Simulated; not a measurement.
Initial-state core-level shifts of the seaborgium ion Sg3+ when its valence configuration changes from [Rn] 5f14 6d3. Calculated with a radial shooting solver on a logarithmic mesh with Libxc functionals: scalar-relativistic Kohn-Sham, PBE, spin-unpolarised, spherical densities, point nucleus. Shifts are changes of the shell-averaged eigenvalues in eV (positive: less bound).

valence                3d       4d      5d      6s
5f13.5 6d3 7s0.5   -5.216   -5.119  -4.634  -3.366
5f13 6d4           -8.289   -8.109  -7.102  -4.557
5f14 6d1 7s2       -4.443   -4.388  -4.394  -4.336
5f13.5 6d3 7p0.5   -6.168   -6.072  -5.582  -4.306
5f13 6d3.5 7s0.5   -9.417   -9.223  -8.214  -5.649
5f14 6d2 7p1       -4.087   -4.065  -4.060  -4.020
5f13 6d3 7s1      -10.569  -10.359  -9.346  -6.758
5f14 6d2.5 7p0.5   -2.031   -2.021  -2.019  -2.002
5f13 6d3.5 7p0.5  -10.367  -10.175  -9.160  -6.586

Cost: 10 timed runs behind this took 0.27 to 0.28 s of wall time each (median 0.28 s), on one thread (processor not recorded).
